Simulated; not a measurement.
Reactions of `C[SiH2]CSS`.

Isolated molecules relaxed with PBE0-D4/def2-TZVP; ΔE leaves out vibrations. CBS: MP2 limit from def2 TZ/QZ plus the TZ coupled-cluster correction, frozen cores. This one scheme is used for every species. Functionals use def2-TZVPP. Triplets are unrestricted, without spin–orbit coupling. For Ti outer-core shells are correlated without core-valence functions, which leaves a few kJ/mol of doubt a bond. Scalar relativity is left out up to krypton. Each species was taken in one conformer, which may not be the lowest.

```json
{"reaction": "`C[SiH2]CSS` → `[CH2]` (triplet) + `C[SiH2]SS`", "HF/CBS(def2) (eV)": "2.25", "PBE-D4 (eV)": "3.94", "MP2/CBS(def2) (eV)": "3.98", "PBE0-D4 (eV)": "3.83"}
{"reaction": "`C[SiH2]CSS` + `CN[SiH3]` → `C[SiH2]N(C)[SiH3]` + `CSS`", "HF/CBS(def2) (eV)": "-0.73", "PBE-D4 (eV)": "-0.55", "MP2/CBS(def2) (eV)": "-0.65", "PBE0-D4 (eV)": "-0.59"}
{"reaction": "`C[SiH2]CSS` + `[SH][Ti]([Cl])([Cl])[Cl]` → `C[SiH2][S][Ti]([Cl])([Cl])[Cl]` + `CSS`", "HF/CBS(def2) (eV)": "-0.84", "PBE-D4 (eV)": "-0.87", "MP2/CBS(def2) (eV)": "-1.00", "PBE0-D4 (eV)": "-0.89"}
{"reaction": "`C[SiH2]CSS` → `CS[SiH](C)S`", "HF/CBS(def2) (eV)": "-1.70", "PBE-D4 (eV)": "-1.59", "MP2/CBS(def2) (eV)": "-1.74", "PBE0-D4 (eV)": "-1.66"}
{"reaction": "`C[SiH2]CSS` → `CCSS` + `[SiH2]`", "HF/CBS(def2) (eV)": "2.48", "PBE-D4 (eV)": "2.83", "MP2/CBS(def2) (eV)": "3.01", "PBE0-D4 (eV)": "2.90"}
{"reaction": "`C[SiH2]CSS` → `CSS` + `C[SiH]`", "HF/CBS(def2) (eV)": "2.12", "PBE-D4 (eV)": "2.40", "MP2/CBS(def2) (eV)": "2.62", "PBE0-D4 (eV)": "2.50"}
{"reaction": "`C[SiH2]CSS` + `[AlH2][SH]` → `C[SiH2]C[S][AlH2]` + `SS`", "HF/CBS(def2) (eV)": "0.61", "PBE-D4 (eV)": "0.53", "MP2/CBS(def2) (eV)": "0.52", "PBE0-D4 (eV)": "0.52"}
{"reaction": "`C[SiH2]CSS` + `[NH2][ZnH]` → `C[SiH2][NH][ZnH]` + `CSS`", "HF/CBS(def2) (eV)": "-0.94", "PBE-D4 (eV)": "-0.63", "MP2/CBS(def2) (eV)": "-0.72", "PBE0-D4 (eV)": "-0.68"}
```

Q: Give the CCSD(T)/CBS values in the same order. (Estimate.)

A: The calculation gave: 3.86, -0.64, -0.91, -1.67, 2.78, 2.41, 0.53, -0.73 eV.

Largest T1 diagnostic: 0.026, for `[SH][Ti]([Cl])([Cl])[Cl]`, so its coupled-cluster energy is less sure.

Wall times of runs on species here (3 to 16 atoms): PBE0-D4/def2-TZVPP single point (17 runs), 0.25 to 8.6 s each on 2 to 4 threads, plus one NVIDIA H100 GPU for 2 of the runs; PBE-D4/def2-TZVPP single point (17 runs), 0.3 to 6.5 s each on 2 to 4 threads, plus one NVIDIA H100 GPU for 2 of the runs; PBE0-D4/def2-TZVP relaxation (17 runs), 1.3 to 95 s each on 2 to 4 threads, plus one NVIDIA H100 GPU for 2 of the runs; PBE0-D4/def2-TZVP vibrational analysis (15 runs), 0.9 s to 4 min each on 2 to 4 threads, plus one NVIDIA H100 GPU for 2 of the runs. They ran on various AMD EPYC, Arm Neoverse and Intel Xeon processors (where recorded). Some hosts and some GPUs were shared, and the program was a development build.
